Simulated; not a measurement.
Reaction (redistribution): `F[CH2][GaH][SnH3]` + `C=C[SiH2]N` → `C=C[SiH2][SnH3]` + `[NH2][GaH][CH2]F`

Program: an electronic-structure code. Geometries: PBE0-D4/def2-TZVP. ΔE: electronic, gas phase. CBS: MP2 limit from def2 TZ/QZ plus the TZ coupled-cluster correction, frozen cores. Functionals use def2-TZVPP. B3LYP here is the variant with VWN-RPA as its local correlation; programs differ in this. def2 core potentials past Kr. For Ga, Sn outer-core shells are correlated without core-valence functions, which leaves a few kJ/mol of doubt a bond. Scalar relativity is left out up to krypton. Each species was taken in one conformer, which may not be the lowest.

`F[CH2][GaH][SnH3]`:

Z-matrix (Å, degrees):
```
C
Ga 1 1.994
F 1 1.392 2 111.7
H 1 1.097 2 111.0 3 120.6
H 1 1.097 2 111.0 3 -120.6
Sn 2 2.616 1 117.9 3 0.0
H 2 1.576 1 117.6 3 -180.0
H 6 1.710 2 111.0 1 59.3
H 6 1.711 2 113.0 1 179.8
H 6 1.710 2 111.0 1 -59.8
```

`C=C[SiH2]N`:

Z-matrix (Å, degrees):
```
Si
C 1 1.865
N 1 1.715 2 114.9
H 1 1.488 2 108.4 3 -120.8
H 1 1.488 2 108.4 3 120.8
C 2 1.330 1 123.1 3 0.1
H 2 1.091 1 118.8 3 -179.9
H 3 1.006 1 121.5 2 75.9
H 3 1.006 1 121.5 2 -76.3
H 6 1.087 2 122.6 1 180.0
H 6 1.087 2 121.2 1 -0.0
```

`C=C[SiH2][SnH3]`:

Cartesian coordinates in Å:
```
C 0.911 -1.312 -1.806
C -0.160 -0.920 -1.121
Si -0.159 -0.656 0.720
Sn -0.475 1.831 1.268
H 1.857 -1.527 -1.315
H 0.892 -1.438 -2.885
H -1.078 -0.719 -1.672
H 1.137 -1.129 1.276
H -1.267 -1.417 1.361
H -1.887 2.441 0.520
H 0.850 2.751 0.704
H -0.622 2.095 2.950
```

`[NH2][GaH][CH2]F`:

Z-matrix (Å, degrees):
```
C
Ga 1 1.989
F 1 1.393 2 111.3
H 1 1.096 2 111.3 3 -120.3
H 1 1.096 2 111.3 3 120.3
N 2 1.816 1 116.3 3 180.0
H 2 1.559 1 126.0 3 -0.1
H 6 1.006 2 125.0 1 -0.0
H 6 1.006 2 123.4 1 179.9
```

```json
{"level": "PBE0-D4", "ΔE (kcal/mol)": "6.1", "difference from CCSD(T)/CBS": "0.5"}
{"level": "B3LYP-D4", "ΔE (kcal/mol)": "7.1", "difference from CCSD(T)/CBS": "1.5"}
{"level": "ωB97X-V", "ΔE (kcal/mol)": "6.2", "difference from CCSD(T)/CBS": "0.6"}
{"level": "ωB97M-V", "ΔE (kcal/mol)": "7.5", "difference from CCSD(T)/CBS": "1.9"}
{"level": "B3LYP", "ΔE (kcal/mol)": "7.1", "difference from CCSD(T)/CBS": "1.5"}
{"level": "HF/def2-TZVPP", "ΔE (kcal/mol)": "9.5", "difference from CCSD(T)/CBS": "3.9"}
{"level": "MP2/def2-TZVPP", "ΔE (kcal/mol)": "5.7", "difference from CCSD(T)/CBS": "0.1"}
{"level": "CCSD(T)/def2-TZVPP", "ΔE (kcal/mol)": "5.6", "difference from CCSD(T)/CBS": "0.0"}
{"level": "HF/def2-QZVPP", "ΔE (kcal/mol)": "9.3", "difference from CCSD(T)/CBS": "3.7"}
{"level": "SCS-MP2/def2-QZVPP", "ΔE (kcal/mol)": "6.0", "difference from CCSD(T)/CBS": "0.4"}
{"level": "CCSD(T)/CBS", "ΔE (kcal/mol)": "5.6", "difference from CCSD(T)/CBS": "0"}
```

Largest T1 diagnostic among the species: 0.013.

From PBE to PBE0 (25 % exact exchange), in def2-TZVPP and without D4, ΔE moves by +1.1 kcal/mol. In def2-TZVPP, CCSD(T) changes the Hartree–Fock value by −3.9 kcal/mol (the triples alone add −0.7 kcal/mol) and MP2 changes it by −3.7 kcal/mol.

CCSD(T)/CBS has its own doubt, a few kJ/mol and more with outer-core shells, so smaller differences from it don't rank the levels.

Wall times of runs on species here (9 to 12 atoms): PBE0-D4/def2-TZVPP single point (4 runs), 1.7 to 7 s each on 2 to 4 threads; wB97X-V/def2-TZVPP single point (4 runs), 4.6 to 18 s each on 2 to 4 threads; wB97M-V/def2-TZVPP single point (4 runs), 6.5 to 27 s each on 2 to 4 threads; MP2/def2-QZVPP single point (4 runs), 11 to 51 s each on 2 to 4 threads; PBE0-D4/def2-TZVP relaxation (4 runs), 23 s to 4.9 min each on 2 to 4 threads; PBE0-D4/def2-TZVP vibrational analysis (2 runs), 5.2 to 5.3 min each on 2 threads. They ran on Arm Neoverse V2 or Intel Xeon 6975P-C (where recorded). Some hosts were shared with other jobs. The program was a development build.
